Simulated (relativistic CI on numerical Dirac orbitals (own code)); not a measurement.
**One change at a time: Fl45+**

Base calculation: Dirac-Coulomb-Breit CI, KLI orbitals optimised for each configuration, QED by a radiative potential, unscaled Slater integrals.

Configurations in the expansion (outside the closed core [Kr] 4d10 4f14): 5s²5p⁶5d, 5s²5p⁶5f, 5s²5p⁵5d², 5s²5p⁶5g, 5s²5p⁵5d5f, 5s²5p⁶6s, 5s5p⁶5d², 5s²5p⁵5d5g, 5s²5p⁶6p, 5s5p⁶5d5f, 5s²5p⁶6d, 5s²5p⁵5d6s, 5s5p⁶5d5g, 5s²5p⁶6f, 5s²5p⁵5d6p, 5s²5p⁶7s, 5s²5p⁶6g, 5s²5p⁶7p, 5s5p⁶5f6s, 5s²5p⁵5d6d, 5p⁶5d³, 5p⁵5d⁴, 5p⁵5d³5f, 5p⁶5d5f², 5p⁶5f³, 5p⁵5d²5f², 5p⁶5f²5g, 5p⁵5d5f³, 5p⁶5f²6s, 5s5p⁶5f², 5s5p⁵5f³. Double excitations out of closed p, d and f shells are left out; levels of such configurations are missing from the list, as are those of other unlisted configurations, and high levels can miss mixing partners. These lack a partner that the ground configuration has and come out too high: 5s²5p⁵5d5g, 5s²5p⁵5d6s, 5s²5p⁵5d6p, 5s²5p⁵5d6d, 5s²5p⁶6p.

Variants: (1) valence Slater integrals scaled by 0.9; (2) QED terms removed; (3) only the first 3 configurations. Shifts of the energy above 5s²5p⁶5d ²D3/2, in eV, for the lowest level and the first level of each name with at least 55 % of one term (blank where a level changes its place among those of its configuration and J or its character, or is not in the variant):

```
            Level     Base    Δ(1)    Δ(2)    Δ(3)
   5s²5p⁶5d ²D3/2    0.000   0.000   0.000   0.000
   5s²5p⁶5d ²D5/2   46.783  +0.007  -0.082  -0.013
 5s²5p⁵5d² ⁴D°1/2  172.381  +0.557  +0.560  -1.552
 5s²5p⁵5d² ⁴G°9/2  217.495  +0.574  +0.485  -1.207
5s²5p⁵5d² ²H°11/2  221.544  +0.189  +0.485  -1.092
 5s²5p⁵5d² ²G°9/2  228.841  -0.562  +0.485  -1.352
 5s²5p⁵5d² ²F°5/2  236.607  -0.558  +0.408  -1.323
 5s²5p⁵5d² ²P°1/2  246.773  -2.440  +0.489  -1.185
5s²5p⁵5d² ⁴G°11/2  263.943  +0.588  +0.407  -1.126
  5s²5p⁶5f ²F°5/2  278.468  -1.559  +0.157  -0.497
  5s²5p⁶5f ²F°7/2  293.827  -1.533  +0.178  -0.707
   5s²5p⁶6s ²S1/2  366.431  -0.016  -1.200        
  5s²5p⁶6p ²P°1/2  426.106  +0.012  -0.406        
 5s²5p⁵5d5f ⁴G5/2  429.730  +1.624  +0.599        
 5s²5p⁵5d5f ⁴D1/2  440.319  +0.590  +0.599        
5s²5p⁵5d5f ⁴I13/2  455.557  +0.592  +0.553
```

At this charge energies of transitions that change n are usually good to better than 1 %, and those within a shell (Δn = 0) to a few per cent.

Ionisation energy from the two ground configurations alone: base 1755.72 eV.

LS names give the leading component of a level, which can be under half, so a name can repeat, a term be missing and a line seem to break the LS rules.

Time and hardware: 4 timed runs behind this took 0.24 to 15 s of wall time each, on one thread of Arm Neoverse V1. The hosts were shared, so the times are rough.
